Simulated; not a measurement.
Results of a calculation; reference values are marked as such.
Neutral praseodymium, configuration [Xe] 4f3 6s2 (the NIST ground configuration).

Code: a radial shooting solver on a logarithmic mesh with Libxc functionals. Model: scalar-relativistic Kohn-Sham, PBEsol, spin-polarised, spherical densities, finite nucleus; open shells are filled with parallel spins first (spin-orbit coupling, left out, can overturn this in heavy ions); Fermi nuclear charge, rms radius 4.8919 fm.

Energy parts (eV):
total: -251255.69
kinetic: 266806.71
electron-nucleus: -609669.27
Hartree: 97385.47
exchange-correlation: -5778.60

Orbitals (lengths in bohr, moments of r in powers of bohr; r(max) is where P^2 peaks):
| orbital | occ. | eigenvalue (eV) | r(max) |
|---|---|---|---|
| 1s up | 1 | -41793.09 | 0.01542 |
| 1s down | 1 | -41793.09 | 0.01542 |
| 2s up | 1 | -6723.621 | 0.08729 |
| 2s down | 1 | -6723.612 | 0.08729 |
| 2p up | 3 | -6017.382 | 0.07028 |
| 2p down | 3 | -6017.377 | 0.07028 |
| 3s up | 1 | -1450.344 | 0.2492 |
| 3s down | 1 | -1449.612 | 0.2492 |
| 3p up | 3 | -1226.618 | 0.2440 |
| 3p down | 3 | -1225.891 | 0.2439 |
| 3d up | 5 | -912.1228 | 0.2005 |
| 3d down | 5 | -911.5561 | 0.2005 |
| 4s up | 1 | -288.6697 | 0.5791 |
| 4s down | 1 | -286.6436 | 0.5789 |
| 4p up | 3 | -215.5802 | 0.6046 |
| 4p down | 3 | -213.5304 | 0.6044 |
| 4d up | 5 | -111.0461 | 0.6360 |
| 4d down | 5 | -108.9671 | 0.6355 |
| 4f up | 3 | -1.8763 | 0.6930 |
| 4f down | 0 | -0.1176 | 0.6943 |
| 5s up | 1 | -39.5482 | 1.349 |
| 5s down | 1 | -38.1503 | 1.356 |
| 5p up | 3 | -21.8709 | 1.530 |
| 5p down | 3 | -20.7846 | 1.542 |
| 5d up | 0 | -2.1822 | 2.247 |
| 5d down | 0 | -1.7966 | 2.323 |
| 6s up | 1 | -3.5394 | 3.817 |
| 6s down | 1 | -3.3783 | 3.906 |
| 6p up | 0 | -1.2531 | 5.050 |
| 6p down | 0 | -1.1940 | 5.154 |

The highest occupied level is 4f up at -1.876 eV. The configuration is held as typed, so some empty levels lie below it. Summed over all electrons, <r^2> = 89.69 bohr^2, which gives a Langevin (diamagnetic) susceptibility term of -71 x 10^-6 cm^3/mol.

Cost: the run behind this needed 0.33 s of wall time on one thread (processor not recorded).
